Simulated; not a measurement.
A set of 12 reactions (ligand exchange), with CCSD(T)/CBS values in kJ/mol:

```
                                                                               reaction      ΔE
                            `O[SiH2]C(F)F` + `O[SiH](F)F` → `O[SiH2]O[SiH](F)F` + `FCF`  -156.8
                         `C[SiH2]C[SiH2]Cl` + `O[AsH2]` → `C[SiH2][AsH]O` + `C[SiH2]Cl`   -21.8
                                         `C[NH][SnH3]` + `C=N` → `C=[N][SnH3]` + CH₃NH₂    -1.9
                   `[SiH3][Se][GeH3]` + `O[SiH2]O` → `O[SiH2][O][GeH3]` + `[SiH3][SeH]`    28.4
`[CH3][AlH][SiH2][AlH2]` + `O[Si](O)(O)O` → `O[Si](O)(O)[O][AlH2]` + `[CH3][AlH][SiH3]`  -141.9
                            `F[SiH2][CH2][GeH3]` + `OCO` → `OCO[SiH2]F` + `[CH3][GeH3]`   -93.5
                   `CB1CN1[SiH3]` + `[OH][GeH2][SH]` → `[SiH3][O][GeH2][SH]` + `CB1CN1`   -27.6
                            `C[SiH2]C[SiH2]Cl` + `N=C=O` → `O=C=N[SiH2]Cl` + `C[SiH2]C`   -81.2
                                  `CO[SiH2]C` + `S[SiH2]Cl` → `CO[SiH2]S[SiH2]Cl` + CH₄   -77.0
                                          `CC(F)[SiH2]N` + `OCO` → `N[SiH2]OCO` + `CCF`  -124.7
                `F[C@H]1O[C@H]1[SiH3]` + `O[BH][AlH2]` → `[AlH2][BH]O[SiH3]` + `FC1CO1`   -90.4
                                     `CB[Si](F)(F)F` + `BNC` → `BN(C)BC` + `F[SiH](F)F`  -119.2
```

Gas-phase electronic energies from the program, PBE0-D4/def2-TZVP geometries. CCSD(T)/CBS adds triple-zeta CCSD(T) − MP2 to the extrapolated MP2 energy (def2 sets, frozen cores). This one scheme is used for every species. Functionals use def2-TZVPP. B3LYP here is the variant with VWN-RPA as its local correlation; programs differ in this. Elements past krypton have def2 core potentials. For As, Ge, Se, Sn outer-core shells are correlated without core-valence functions, which leaves a few kJ/mol of doubt a bond. Scalar relativity is left out up to krypton. One conformer a species, not always the lowest.

Q: Give the mean, mean absolute and largest difference (level minus CCSD(T)/CBS, kJ/mol) for: PBE-D4, r2SCAN-D4, PBE0-D4, ωB97M-V, B2PLYP, PBE, r2SCAN, PBE0, B3LYP, MP2/def2-TZVPP, SCS-MP2/def2-TZVPP, CCSD/def2-TZVPP, MP2/def2-QZVPP, HF/CBS(def2). (An estimate is asked.)

A: The calculation gave: 
| level | mean | mean absolute | largest |
| --- | --- | --- | --- |
| PBE-D4 | 9.1 | 11.4 | 25.5 |
| r2SCAN-D4 | 1.3 | 3.3 | 8.6 |
| PBE0-D4 | 5.5 | 7.1 | 18.8 |
| ωB97M-V | 0.6 | 2.2 | 5.8 |
| B2PLYP | -2.6 | 4.3 | -7.4 |
| PBE | 9.5 | 11.8 | 26.0 |
| r2SCAN | 1.5 | 3.5 | 9.2 |
| PBE0 | 5.9 | 7.5 | 19.2 |
| B3LYP | -0.8 | 5.9 | 13.1 |
| MP2/def2-TZVPP | -3.1 | 3.7 | -10.2 |
| SCS-MP2/def2-TZVPP | -4.7 | 5.5 | -12.7 |
| CCSD/def2-TZVPP | -1.8 | 3.4 | -7.0 |
| MP2/def2-QZVPP | -3.2 | 4.0 | -10.2 |
| HF/CBS(def2) | -12.7 | 16.0 | -27.4 |

The largest T1 diagnostic in the set is 0.018, for `N=C=O` (customary mark 0.02).

CCSD(T)/CBS is a level of theory with its own doubt, and the functionals carry their triple-zeta basis error, so these figures describe this set and don't rank the functionals.

Wall-clock times of runs on species here (4 to 14 atoms): PBE-D4/def2-TZVPP single point (46 runs), 0.3 to 10 s each on 2 to 4 threads, plus one NVIDIA H100 GPU for 2 of the runs; r2SCAN-D4/def2-TZVPP single point (46 runs), 0.6 to 8 s each on 2 to 4 threads, plus one NVIDIA H100 GPU for 2 of the runs; wB97M-V/def2-TZVPP single point (46 runs), 0.9 to 25 s each on 2 to 4 threads, plus one NVIDIA H100 GPU for 2 of the runs; CCSD(T)/def2-QZVPP single point (7 runs), 3.1 to 34 s each on 2 threads, plus one NVIDIA H100 GPU for 3 of the runs; PBE0-D4/def2-TZVP relaxation (46 runs), 0.85 s to 3.8 min each on 2 to 4 threads, plus one NVIDIA H100 GPU for 2 of the runs; PBE0-D4/def2-TZVP vibrational analysis (32 runs), 1.7 s to 6 min each on 2 to 4 threads. They ran on various AMD EPYC, Arm Neoverse and Intel Xeon processors (where recorded). Some hosts and some GPUs were shared with other jobs. The program was a development build.
